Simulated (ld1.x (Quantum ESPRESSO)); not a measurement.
## As: PAW pseudisation with PBEsol, scalar-relativistic reference atom.

ld1.x (Quantum ESPRESSO) 7.5 was run on this input:

```
&input
   title='As', zed=33., rel=1, dft='PBESOL', iswitch=3,
   config='[Ar] 3d10 4s1.75 4p3.25',
   nld=3, rlderiv=1.15, eminld=-16.0, emaxld=5.0, deld=0.04
 /
 &inputp
   pseudotype=3, lpaw=.true., tm=.true., lloc=-1, rcloc=1.00,
   nlcc=.true., new_core_ps=.true.,
   which_augfun='BESSEL', rmatch_augfun=0.75,
   file_pseudopw='As.UPF', file_wfcaegen='ae.wfc', file_wfcncgen='nc.wfc', file_beta='beta', file_chi='chi', file_wfcusgen='us.wfc'
 /
6
3S  1  0   2.00   0.00  0.80  0.95  0.0
4S  2  0   1.75   0.00  0.80  0.95  0.0
3P  2  1   6.00   0.00  0.85  1.05  0.0
4P  3  1   3.25   0.00  0.85  1.05  0.0
3D  3  2  10.00   0.00  0.65  0.80  0.0
3D  3  2   0.00  -1.95  0.65  0.80  0.0
 &test
   configts(1)='3s2 3p6 3d10 4s1.75 4p3.25'
 /
```

Command:

```bash
ld1.x < As.in > As.out
```

Output (shortened: banner, matrices, multipoles, cross overlaps and the repeated all-electron block are left out):

```
Program LD1 v.7.5
     --------------------------- All-electron run ----------------------------

     As
     scalar relativistic calculation

     atomic number is 33.00
     dft =PBESOL   lsd =0 sic =0 latt =0  beta=0.20 tr2=1.0E-14
     Exchange-correlation= PBESOL
                           (   1   4  10   8   0   0   0)
     mesh =1209 r(mesh) =  99.83237 a.u. xmin = -7.00 dx = 0.01250
     1 Ry =  13.60569312 eV, c = 137.03599908

     n l     nl                  e(Ry)          e(Ha)          e(eV)
     1 0     1S 1( 2.00)      -860.7052      -430.3526    -11710.4913
     2 0     2S 1( 2.00)      -109.2180       -54.6090     -1485.9863
     2 1     2P 1( 6.00)       -95.7996       -47.8998     -1303.4202
     3 0     3S 1( 2.00)       -13.9898        -6.9949      -190.3409
     3 1     3P 1( 6.00)        -9.8415        -4.9207      -133.8998
     3 2     3D 1(10.00)        -3.0182        -1.5091       -41.0652
     4 0     4S 1( 1.75)        -1.0826        -0.5413       -14.7300
     4 1     4P 1( 3.25)        -0.3942        -0.1971        -5.3627

     final scf error:  6.1E-15 reached in  38 iterations

     Etot =   -4518.243631 Ry,   -2259.121815 Ha,  -61473.836293 eV

     Ekin =    4604.790555 Ry,    2302.395278 Ha,   62651.367187 eV
     Encl =  -10893.436520 Ry,   -5446.718260 Ha, -148212.754350 eV
     Eh   =    1934.335014 Ry,     967.167507 Ha,   26317.968599 eV
     Exc  =    -163.932679 Ry,     -81.966340 Ha,   -2230.417730 eV

     normalization and overlap integrals

     s(1S/1S) =  1.000000  <r> =   0.0455  <r2> =    0.0028  r(max) =   0.0299
     s(2S/2S) =  1.000000  <r> =   0.2029  <r2> =    0.0485  r(max) =   0.1701
     s(2P/2P) =  1.000000  <r> =   0.1773  <r2> =    0.0385  r(max) =   0.1358
     s(3S/3S) =  1.000000  <r> =   0.5988  <r2> =    0.4132  r(max) =   0.5239
     s(3P/3P) =  1.000000  <r> =   0.6175  <r2> =    0.4482  r(max) =   0.5239
     s(3D/3D) =  1.000000  <r> =   0.6782  <r2> =    0.5819  r(max) =   0.4740
     s(4S/4S) =  1.000000  <r> =   1.9326  <r2> =    4.3050  r(max) =   1.6136
     s(4P/4P) =  1.000000  <r> =   2.5278  <r2> =    7.5771  r(max) =   1.9709

     ------------------------ End of All-electron run ------------------------

     --------------------- Generating PAW atomic setup --------------------

      Generating local potential from pseudized AE potential:
      Matching radius rcloc =   1.0000

      Local pseudo, rcloc= 1.003 Estimated cut-off energy=    24.42 Ry

      Computing core charge for nlcc:

       r > 0.27 : true rho core
      Core charge pseudized with two Bessel functions
      Integrated core pseudo-charge :   7.92
      Wfc-us  3S rcutus= 0.955  Estimated cut-off energy=    59.04 Ry
      Wfc-us  4S rcutus= 0.955  Estimated cut-off energy=   119.92 Ry
      Wfc-us  3P rcutus= 1.055  Estimated cut-off energy=    76.41 Ry
      Wfc-us  4P rcutus= 1.055  Estimated cut-off energy=   144.28 Ry
      Wfc-us  3D rcutus= 0.801  Estimated cut-off energy=   179.46 Ry
      Wfc-us  3D rcutus= 0.801  Estimated cut-off energy=   184.82 Ry

     Required augmentation: BESSEL   radius:    0.750000
     Suggested rho cutoff for augmentation: 175.22 Ry

     Estimated PAW energy = -767.810028 Ryd

     ------------------- End of pseudopotential generation -------------------

     Computing logarithmic derivative in   1.14426
     Computing logarithmic derivative in   1.14426
     Computing the partial wave expansion
     R is outside the sphere for l=    0 j= 0.00
     R is outside the sphere for l=    0 j= 0.00
     R is outside the sphere for l=    1 j= 0.00
     R is outside the sphere for l=    1 j= 0.00
     R is outside the sphere for l=    2 j= 0.00
     R is outside the sphere for l=    2 j= 0.00

     ---------------------- Testing the pseudopotential ----------------------

     As
     scalar relativistic calculation

     atomic number is 33.00   valence charge is 23.00
     dft = SLA  PW   PSX  PSC   lsd =0 sic =0 latt =0  beta=0.20 tr2=1.0E-14
     mesh =1209 r(mesh) =  99.83237 xmin = -7.00 dx = 0.01250

     n l     nl             e AE (Ry)        e PS (Ry)    De AE-PS (Ry)
     1 0     3S   1( 2.00)      -13.98979      -13.98948       -0.00032
     2 1     3P   1( 6.00)       -9.84146       -9.84116       -0.00030
     3 2     3D   1(10.00)       -3.01824       -3.01799       -0.00025
     2 0     4S   1( 1.75)       -1.08263       -1.08258       -0.00005
     3 1     4P   1( 3.25)       -0.39415       -0.39413       -0.00003

     eps = 2.2E-15  iter =  8

     Etot =   -4518.243631 Ry,   -2259.121815 Ha,  -61473.836293 eV
     Etotps =  -767.810112 Ry,    -383.905056 Ha,  -10446.588758 eV

     Ekin =     728.466064 Ry,     364.233032 Ha,    9911.285717 eV
     Encl =   -1892.199629 Ry,    -946.099814 Ha,  -25744.687476 eV
     Ehrt =     559.857157 Ry,     279.928579 Ha,    7617.244675 eV
     Ecxc =    -163.933704 Ry,     -81.966852 Ha,   -2230.431673 eV
     (Ecc =     -55.884255 Ry,     -27.942128 Ha,    -760.344026 eV)

     ---------------------- End of pseudopotential test ----------------------
```

The ghost test of this file was not conclusive. Its overlap operator is not positive definite in a basis up to 400 Ry (lowest eigenvalue s -0.01), so the file is unfit for use: the generalised eigenproblem breaks down once the basis is large enough, and its test numbers describe a broken file.

Generation and configuration tests took about 2.6 s on one core of a shared server CPU.

Transferability test of the new file with ld1.x, input:

```
&input
   title='As', zed=33., rel=1, dft='PBESOL', iswitch=2,
   config='[Ar] 3d10 4s1.75 4p3.25'
 /
 &test
   file_pseudo='As.UPF', nconf=8,
   configts(1)='3s2 3p6 3d10 4s1.75 4p3.25',
   configts(2)='3s2 3p6 3d10 4s2 4p3',
   configts(3)='3s2 3p6 3d10 4s2 4p2',
   configts(4)='3s2 3p6 3d10 4s2 4p1',
   configts(5)='3s2 3p6 3d9 4s2 4p4',
   configts(6)='3s2 3p6 3d9 4s2 4p3',
   configts(7)='3s2 3p6 3d10 4s2 4p3.3',
   configts(8)='3s2 3p6 3d10 4s0 4p5'
 /
```

```bash
ld1.x < As.test.in > As.test.out
```

Pseudopotential blocks of its output, shortened (energy terms left out; the distinct warnings before each block abridged to one line each):

```
     ---------------------- Testing the pseudopotential ----------------------

     n l     nl             e AE (Ry)        e PS (Ry)    De AE-PS (Ry)
     1 0     3S   1( 2.00)      -13.98979      -13.98948       -0.00032
     2 1     3P   1( 6.00)       -9.84146       -9.84116       -0.00030
     3 2     3D   1(10.00)       -3.01824       -3.01799       -0.00025
     2 0     4S   1( 1.75)       -1.08263       -1.08258       -0.00005
     3 1     4P   1( 3.25)       -0.39415       -0.39413       -0.00003

     eps = 2.2E-15  iter =  8

     Etot =   -4518.243631 Ry,   -2259.121815 Ha,  -61473.836294 eV
     Etotps =  -767.810112 Ry,    -383.905056 Ha,  -10446.588758 eV

     ---------------------- End of pseudopotential test ----------------------

          ---------------------- Testing the pseudopotential ----------------------

     n l     nl             e AE (Ry)        e PS (Ry)    De AE-PS (Ry)
     1 0     3S   1( 2.00)      -13.95782      -13.95763       -0.00019
     2 1     3P   1( 6.00)       -9.80962       -9.80943       -0.00019
     3 2     3D   1(10.00)       -2.98719       -2.98701       -0.00018
     2 0     4S   1( 2.00)       -1.06594       -1.06593       -0.00001
     3 1     4P   1( 3.00)       -0.38192       -0.38189       -0.00003

     eps = 6.9E-15  iter =  8

     Etot =   -4518.415180 Ry,   -2259.207590 Ha,  -61476.170341 eV
     Etotps =  -767.981658 Ry,    -383.990829 Ha,  -10448.922764 eV
     dEtot_ae =      -0.171549 Ry
     dEtot_ps =      -0.171546 Ry,   Delta E=      -0.000003 Ry

     ---------------------- End of pseudopotential test ----------------------

          ---------------------- Testing the pseudopotential ----------------------

     n l     nl             e AE (Ry)        e PS (Ry)    De AE-PS (Ry)
     1 0     3S   1( 2.00)      -14.67702      -14.67672       -0.00030
     2 1     3P   1( 6.00)      -10.52874      -10.52844       -0.00030
     3 2     3D   1(10.00)       -3.70484       -3.70453       -0.00031
     2 0     4S   1( 2.00)       -1.71853       -1.71850       -0.00004
     3 1     4P   1( 2.00)       -0.98166       -0.98159       -0.00007

     eps = 2.8E-15  iter =  9

     Etot =   -4517.742078 Ry,   -2258.871039 Ha,  -61467.012316 eV
     Etotps =  -767.308493 Ry,    -383.654247 Ha,  -10439.763891 eV
     dEtot_ae =       0.501553 Ry
     dEtot_ps =       0.501618 Ry,   Delta E=      -0.000065 Ry

     ---------------------- End of pseudopotential test ----------------------

          ---------------------- Testing the pseudopotential ----------------------

     n l     nl             e AE (Ry)        e PS (Ry)    De AE-PS (Ry)
     1 0     3S   1( 2.00)      -15.52944      -15.52912       -0.00031
     2 1     3P   1( 6.00)      -11.38086      -11.38054       -0.00032
     3 2     3D   1(10.00)       -4.55372       -4.55331       -0.00041
     2 0     4S   1( 2.00)       -2.46148       -2.46145       -0.00003
     3 1     4P   1( 1.00)       -1.66813       -1.66801       -0.00012

     eps = 7.3E-15  iter =  9

     Etot =   -4516.423421 Ry,   -2258.211711 Ha,  -61449.071082 eV
     Etotps =  -765.989714 Ry,    -382.994857 Ha,  -10421.820980 eV
     dEtot_ae =       1.820209 Ry
     dEtot_ps =       1.820398 Ry,   Delta E=      -0.000189 Ry

     ---------------------- End of pseudopotential test ----------------------

          Warning: n=3, l=2 expected 0 nodes, found 1
     ---------------------- Testing the pseudopotential ----------------------

     n l     nl             e AE (Ry)        e PS (Ry)    De AE-PS (Ry)
     1 0     3S   1( 2.00)      -14.79440      -14.78913       -0.00528  !
     2 1     3P   1( 6.00)      -10.62872      -10.62361       -0.00511  !
     3 2     3D   1( 9.00)       -3.77197       -3.76764       -0.00433
     2 0     4S   1( 2.00)       -1.23146       -1.23010       -0.00135
     3 1     4P   1( 4.00)       -0.47492       -0.47481       -0.00010

     eps = 7.0E-15  iter = 19

     Etot =   -4515.468225 Ry,   -2257.734112 Ha,  -61436.074975 eV
     Etotps =  -765.035672 Ry,    -382.517836 Ha,  -10408.840576 eV
     dEtot_ae =       2.775406 Ry
     dEtot_ps =       2.774440 Ry,   Delta E=       0.000966 Ry

     ---------------------- End of pseudopotential test ----------------------

          ---------------------- Testing the pseudopotential ----------------------

     n l     nl             e AE (Ry)        e PS (Ry)    De AE-PS (Ry)
     1 0     3S   1( 2.00)      -15.55441      -15.54943       -0.00498
     2 1     3P   1( 6.00)      -11.38855      -11.38371       -0.00484
     3 2     3D   1( 9.00)       -4.53042       -4.52627       -0.00415
     2 0     4S   1( 2.00)       -1.92349       -1.92215       -0.00134
     3 1     4P   1( 3.00)       -1.11922       -1.11920       -0.00003

     eps = 7.1E-16  iter = 16

     Etot =   -4514.679288 Ry,   -2257.339644 Ha,  -61425.340938 eV
     Etotps =  -764.246668 Ry,    -382.123334 Ha,  -10398.105639 eV
     dEtot_ae =       3.564343 Ry
     dEtot_ps =       3.563444 Ry,   Delta E=       0.000899 Ry

     ---------------------- End of pseudopotential test ----------------------

          ---------------------- Testing the pseudopotential ----------------------

     n l     nl             e AE (Ry)        e PS (Ry)    De AE-PS (Ry)
     1 0     3S   1( 2.00)      -13.77483      -13.77467       -0.00015
     2 1     3P   1( 6.00)       -9.62662       -9.62647       -0.00015
     3 2     3D   1(10.00)       -2.80434       -2.80420       -0.00014
     2 0     4S   1( 2.00)       -0.89443       -0.89443       -0.00000
     3 1     4P   1( 3.30)       -0.22477       -0.22475       -0.00002

     eps = 9.1E-16  iter = 11

     Etot =   -4518.505858 Ry,   -2259.252929 Ha,  -61477.404082 eV
     Etotps =  -768.072345 Ry,    -384.036173 Ha,  -10450.156628 eV
     dEtot_ae =      -0.262228 Ry
     dEtot_ps =      -0.262234 Ry,   Delta E=       0.000006 Ry

     ---------------------- End of pseudopotential test ----------------------

          ---------------------- Testing the pseudopotential ----------------------

     n l     nl             e AE (Ry)        e PS (Ry)    De AE-PS (Ry)
     1 0     3S   1( 2.00)      -14.20137      -14.19885       -0.00253
     2 1     3P   1( 6.00)      -10.05203      -10.04971       -0.00232
     3 2     3D   1(10.00)       -3.22326       -3.22147       -0.00179
     2 0     4S   1( 0.00)       -1.18971       -1.18903       -0.00068
     3 1     4P   1( 5.00)       -0.47281       -0.47271       -0.00011

     eps = 1.0E-14  iter = 13

     Etot =   -4517.013348 Ry,   -2258.506674 Ha,  -61457.097448 eV
     Etotps =  -766.580297 Ry,    -383.290148 Ha,  -10429.856275 eV
     dEtot_ae =       1.230282 Ry
     dEtot_ps =       1.229815 Ry,   Delta E=       0.000468 Ry

     ---------------------- End of pseudopotential test ----------------------
```
